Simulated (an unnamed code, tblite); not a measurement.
Removing an electron: Cu(PH3)(SeMe) (CH6CuPSe). Total charge 0; singlet. Geometry: r2SCAN-D4/def2-SVP. The unnamed code, gas phase; energy differences of separate SCF runs; the oxidised species was run as a doublet alone.

```csv
atom,x (Å),y (Å),z (Å)
Cu1,0.7305,0.0217,0.4639
P2,0.4307,-1.4378,2.0291
H3,-0.6787,-1.3375,2.9155
H4,1.4391,-1.5839,3.0212
H5,0.2785,-2.8205,1.7256
Se6,1.1189,1.5588,-1.1251
C7,-0.5929,1.4088,-2.1074
H8,-0.7331,0.3973,-2.5121
H9,-0.5485,2.1197,-2.9446
H10,-1.4446,1.6733,-1.4661
```

The xTB rows come from tblite.

| level | −HOMO (eV) | vertical IE (eV) | −LUMO (eV) | HOMO–LUMO gap (eV) |
| --- | --- | --- | --- | --- |
| GFN1-xTB | 9.45 | 12.71 | 6.90 | 2.55 |
| GFN2-xTB | 9.08 | 11.82 | 6.94 | 2.14 |
| PBE-D4/def2-TZVP | 4.29 | 7.18 | 1.76 | 2.53 |
| r2SCAN-D4/def2-TZVP | 4.46 | 7.17 | 1.57 | 2.89 |
| PBE0-D4/def2-TZVP | 5.20 | 7.14 | 0.94 | 4.26 |

  Raw xTB energy differences between charge states are shifted by several eV; the methods need an empirical correction for them.

The unnamed code was a development build.
